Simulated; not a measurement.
**Nudged elastic band run: CH₇Ge**

Input file:

```yaml
crystal:
  periodic: [false, false, false]
  atoms:
    - { symbol: Ge, position_ang: [0.00914, 0.001137, -0.397745] }
    - { symbol: H, position_ang: [0.049376, 0.00685, 1.13042] }
    - { symbol: H, position_ang: [1.43658, -0.000202, -0.949888] }
    - { symbol: H, position_ang: [-0.725723, 1.247316, -0.897246] }
    - { symbol: H, position_ang: [-0.724426, -1.249524, -0.887876] }
    - { symbol: C, position_ang: [-0.01076, -0.001431, 4.051482] }
    - { symbol: H, position_ang: [-0.596726, -0.912295, 4.037345] }
    - { symbol: H, position_ang: [1.070831, -0.053529, 4.072954] }
    - { symbol: H, position_ang: [-0.506591, 0.961577, 4.043454] }
magnetization:
  spin_polarized: true
  initial_magnetization: 1
basis:
  gaussian: { orbitals: def2-SVP }
hamiltonian:
  xc: { name: BHLYP }
  dispersion: d4
neb:
  order_check: false
  images: 5
  f_tol: 0.05
  max_iterations: 60
  final_atoms:
    - { symbol: Ge, position_ang: [-0.00025134, -0.00026475, -0.74811698] }
    - { symbol: H, position_ang: [0.00019362, 0.00017529, 2.63137605] }
    - { symbol: H, position_ang: [1.45914978, -0.00026128, -1.22207338] }
    - { symbol: H, position_ang: [-0.73034136, 1.26372331, -1.2211822] }
    - { symbol: H, position_ang: [-0.73024261, -1.26441667, -1.22089519] }
    - { symbol: C, position_ang: [0.00067603, 0.00022405, 3.72280595] }
    - { symbol: H, position_ang: [-0.55509987, -0.86540238, 4.08728186] }
    - { symbol: H, position_ang: [1.02847628, -0.04839676, 4.08653881] }
    - { symbol: H, position_ang: [-0.47085951, 0.91451818, 4.08716508] }
  initial_path:
    images:
      - { positions_ang: [[0.00914, 0.001137, -0.397745], [0.049376, 0.00685, 1.13042], [1.43658, -0.000202, -0.949888], [-0.725723, 1.247316, -0.897246], [-0.724426, -1.249524, -0.887876], [-0.01076, -0.001431, 4.051482], [-0.596726, -0.912295, 4.037345], [1.070831, -0.053529, 4.072954], [-0.506591, 0.961577, 4.043454]] }
      - { positions_ang: [[0.00614856, 0.00073181, -0.26516334], [0.03290961, 0.00457031, 1.35361333], [1.44499328, -0.00017554, -0.80527422], [-0.72707008, 1.25311231, -0.77027716], [-0.72621602, -1.25464769, -0.76398857], [-0.00723037, -0.00092699, 3.77098799], [-0.58632435, -0.90166115, 3.88505814], [1.06221713, -0.05212389, 3.90884003], [-0.49772676, 0.95101983, 3.8891038]] }
      - { positions_ang: [[0.00315713, 0.00032662, -0.13258167], [0.01644322, 0.00229062, 1.57680665], [1.45340656, -0.00014907, -0.66066043], [-0.72841716, 1.25890862, -0.64330832], [-0.72800603, -1.25977138, -0.64010114], [-0.00370074, -0.00042298, 3.49049398], [-0.5759227, -0.89102729, 3.73277129], [1.05360326, -0.05071879, 3.74472606], [-0.48886253, 0.94046266, 3.7347536]] }
      - { positions_ang: [[0.00016569, -7.858e-05, -1.0e-08], [-2.317e-05, 1.092e-05, 1.79999998], [1.46181984, -0.00012261, -0.51604665], [-0.72976425, 1.26470493, -0.51633949], [-0.72979605, -1.26489507, -0.51621371], [-0.00017111, 8.103e-05, 3.20999997], [-0.56552105, -0.88039344, 3.58048443], [1.04498939, -0.04931368, 3.58061209], [-0.47999829, 0.92990548, 3.58040339]] }
      - { positions_ang: [[2.668e-05, -0.00014063, -0.24937233], [4.909e-05, 6.571e-05, 2.07712534], [1.46092982, -0.00016883, -0.7513889], [-0.72995662, 1.26437772, -0.75128706], [-0.7299449, -1.2647356, -0.75110754], [0.00011127, 0.00012871, 3.3809353], [-0.56204732, -0.87539642, 3.74941691], [1.03948502, -0.04900804, 3.74925433], [-0.47695203, 0.92477638, 3.74932395]] }
      - { positions_ang: [[-0.00011233, -0.00020269, -0.49874466], [0.00012135, 0.0001205, 2.35425069], [1.4600398, -0.00021505, -0.98673114], [-0.73014899, 1.26405052, -0.98623463], [-0.73009376, -1.26457614, -0.98600136], [0.00039365, 0.00017638, 3.55187062], [-0.5585736, -0.8703994, 3.91834939], [1.03398065, -0.0487024, 3.91789657], [-0.47390577, 0.91964728, 3.91824452]] }
      - { positions_ang: [[-0.00025134, -0.00026475, -0.74811698], [0.00019362, 0.00017529, 2.63137605], [1.45914978, -0.00026128, -1.22207338], [-0.73034136, 1.26372331, -1.2211822], [-0.73024261, -1.26441667, -1.22089519], [0.00067603, 0.00022405, 3.72280595], [-0.55509987, -0.86540238, 4.08728186], [1.02847628, -0.04839676, 4.08653881], [-0.47085951, 0.91451818, 4.08716508]] }
```

Launched with:

```bash
$ dft run input.yaml --threads 2 --pin off --max-ram 3072MiB --backend cpu --events-out ev --progress --plain --runs-dir out
```

Output, in part (warnings, iteration lines, the closing report on the highest movable image, with atoms numbered from 0):

```
NEB end point (image 0): max|allowed force component| = 2.141e-2 eV/Å (the criterion of neb.relax_end_points is 1.000e-2)
NEB end point (image 6): max|allowed force component| = 1.716e-2 eV/Å (the criterion of neb.relax_end_points is 1.000e-2)
NEB iter   1: max|band force component| = 3.453e0 eV/Å  barrier→ = 0.3485 eV  barrier← = 1.2544 eV  Δτ_max = 0.1908 Å  (183 SCF iters)
NEB iter   2: max|band force component| = 1.598e0 eV/Å  barrier→ = 0.1590 eV  barrier← = 1.0648 eV  Δτ_max = 0.1939 Å  (154 SCF iters)
NEB iter   3: max|band force component| = 1.822e0 eV/Å  barrier→ = 0.2060 eV  barrier← = 1.1119 eV  Δτ_max = 0.1029 Å  (154 SCF iters)
NEB iter   4: max|band force component| = 9.060e-1 eV/Å  barrier→ = 0.1330 eV  barrier← = 1.0389 eV  Δτ_max = 0.0647 Å  (150 SCF iters)
NEB iter   5: max|band force component| = 2.484e-1 eV/Å  barrier→ = 0.0956 eV  barrier← = 1.0015 eV  CI = image 2  Δτ_max = 0.0966 Å  (143 SCF iters)
NEB iter   6: max|band force component| = 6.882e-1 eV/Å  barrier→ = 0.1254 eV  barrier← = 1.0313 eV  CI = image 2  Δτ_max = 0.0497 Å  (150 SCF iters)
NEB iter   7: max|band force component| = 6.900e-1 eV/Å  barrier→ = 0.1589 eV  barrier← = 1.0648 eV  CI = image 2  Δτ_max = 0.1004 Å  (139 SCF iters)
NEB iter   8: max|band force component| = 1.158e0 eV/Å  barrier→ = 0.2285 eV  barrier← = 1.1344 eV  CI = image 2  Δτ_max = 0.0499 Å  (135 SCF iters)
NEB iter   9: max|band force component| = 3.896e-1 eV/Å  barrier→ = 0.2559 eV  barrier← = 1.1618 eV  CI = image 2  Δτ_max = 0.0784 Å  (137 SCF iters)
NEB iter  10: max|band force component| = 3.860e-1 eV/Å  barrier→ = 0.2604 eV  barrier← = 1.1663 eV  CI = image 2  Δτ_max = 0.0415 Å  (129 SCF iters)
NEB iter  11: max|band force component| = 4.446e-2 eV/Å  barrier→ = 0.2665 eV  barrier← = 1.1724 eV  CI = image 2  Δτ_max = 0.0108 Å  (236 SCF iters)
NEB iter  12: max|band force component| = 6.964e-2 eV/Å  barrier→ = 0.2667 eV  barrier← = 1.1726 eV  CI = image 2  Δτ_max = 0.0090 Å  (26 SCF iters)
NEB iter  13: max|band force component| = 1.456e-2 eV/Å  barrier→ = 0.2666 eV  barrier← = 1.1725 eV  CI = image 2  Δτ_max = 0.0000 Å  (243 SCF iters)
Total energy: -57657.51997993 eV, -2118.8747775917 hartree
Atom 0 at     0.000339     0.000097     0.050159 Å, force     0.000317    -0.000030     0.009537 eV/Å
Atom 1 at    -0.001580     0.000631     1.694145 Å, force     0.000121    -0.000213    -0.004167 eV/Å
Atom 2 at     1.443402     0.005136    -0.470440 Å, force    -0.001014     0.000047    -0.002563 eV/Å
Atom 3 at    -0.724431     1.246126    -0.474787 Å, force     0.000354    -0.000764    -0.001931 eV/Å
Atom 4 at    -0.715222    -1.251786    -0.473498 Å, force     0.000413     0.000767    -0.002125 eV/Å
Atom 5 at    -0.000388    -0.000001     3.311721 Å, force    -0.000444    -0.000216    -0.009464 eV/Å
Atom 6 at    -0.581786    -0.892594     3.522106 Å, force     0.001056     0.003005     0.003341 eV/Å
Atom 7 at     1.063520    -0.057648     3.520788 Å, force    -0.001743     0.000254     0.003894 eV/Å
Atom 8 at    -0.482152     0.949939     3.522705 Å, force     0.000939    -0.002850     0.003477 eV/Å
Dipole moment:    -0.000127     0.000030     0.157997 e Å
```

The forces met the threshold. The band force fell under the threshold earlier too, but the program's further tests of the path sent the band on. A vibrational analysis at the climbing image gives one clearly imaginary mode, 1005i cm⁻¹: a first-order saddle point.

Final band (atoms are numbered from 1 in the order of the input):

```csv
image,path coordinate (Å),energy (kcal/mol),Ge1–H2 (Å),H2–C6 (Å)
0,0.00,0.0,1.53,2.92
1,0.80,0.7,1.53,2.41
2,1.60,6.1,1.64,1.62
3,2.15,-16.3,2.30,1.10
4,2.71,-19.5,2.66,1.09
5,3.26,-20.7,3.01,1.09
6,3.81,-20.9,3.38,1.09
```

The run took 2.2 min on 2 threads of Arm Neoverse V2, with other jobs on the host, peak memory 0.2 GiB.
